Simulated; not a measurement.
The numbers below are computed, except where a source is named.
Species: the promethium ion Pm+. Configuration: [Xe] 4f5 6s1 (the NIST ground configuration).

Level of theory: Dirac Kohn-Sham, PW91, spin-unpolarised, spherical densities, finite nucleus; open shells are shared between the two j in proportion to 2j + 1; Fermi nuclear charge, rms radius 4.962 fm (a radial shooting solver on a logarithmic mesh with Libxc functionals).

Energy parts (hartree):
total: -10027.5349
kinetic: 10841.7274
electron-nucleus: -24519.3045
Hartree: 3880.8078
exchange-correlation: -230.7656

Orbitals (lengths in bohr, moments of r in powers of bohr):
orbital     occ.  eigenvalue (hartree)      <r>  small-component weight
1s1/2          2             -1653.171  0.02318                5.13e-02
2s1/2          2             -268.8559  0.09845                1.12e-02
2p1/2          2             -254.6433  0.08244                1.13e-02
2p3/2          4             -234.0483  0.08896                1.05e-02
3s1/2          2             -58.79820   0.2601                3.50e-03
3p1/2          2             -52.69939   0.2498                3.45e-03
3p3/2          4             -48.55841   0.2624                3.24e-03
3d3/2          4             -37.94823   0.2339                3.12e-03
3d5/2          6             -37.05078   0.2378                3.06e-03
4s1/2          2             -11.86566   0.5929                1.10e-03
4p1/2          2              -9.54490   0.6081                1.03e-03
4p3/2          4              -8.64057   0.6367                9.54e-04
4d3/2          4              -4.82216   0.6825                7.97e-04
4d5/2          6              -4.66147   0.6927                7.78e-04
5s1/2          2              -1.76145    1.441                2.30e-04
5p1/2          2              -1.14176    1.626                1.80e-04
5p3/2          4              -1.02106    1.719                1.62e-04
4f5/2    2.14286              -0.31164    1.041                4.06e-04
6s1/2          1              -0.30605    3.963                3.18e-05
4f7/2    2.85714              -0.29430    1.060                3.97e-04

The highest occupied level is 4f7/2 at -8.008 eV. The density falls to 0.001 e/bohr^3 at r = 4.56 bohr.

Timing: the calculation behind this took 0.18 s on one thread (processor not recorded).
